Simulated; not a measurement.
The californium ion Cf94+, configuration [He] 2s2 (the NIST ground configuration). Calculated with a radial shooting solver on a logarithmic mesh with Libxc functionals: scalar-relativistic Kohn-Sham, PBE, spin-unpolarised, spherical densities, point nucleus.

Normalised radial functions P(r) = r R(r), r in bohr:

```
   r/bohr * 1s (the largest magnitude, 7.86, reaches the edge; | marks zero)
 0.000816 |                     *
0.0009808 |                        *
 0.001179 |                           *
 0.001417 |                              *
 0.001703 |                                 *
 0.002048 |                                     *
 0.002461 |                                        *
 0.002982 |                                            *
 0.003585 |                                               *
 0.004309 |                                                  *
 0.005179 |                                                    *
 0.006225 |                                                      *
 0.007483 |                                                      *
 0.008995 |                                                     *
  0.01081 |                                                  *
    0.013 |                                              *
  0.01575 |                                        *
  0.01893 |                                  *
  0.02275 |                          *
  0.02735 |                   *
  0.03287 |            *
  0.03951 |       *
   0.0475 |   *
  0.05709 | *
  0.06862 |*
  0.08315 *
  0.09995 *
   0.1201 *
   0.1444 *
   0.1736 *
```

1s: eigenvalue -149547 eV, 0 radial nodes, <r> = 0.0123 bohr, 90 % of the charge inside 0.0230 bohr.

Run time: the calculation behind this needed 0.03 s of wall time on one thread (processor not recorded).
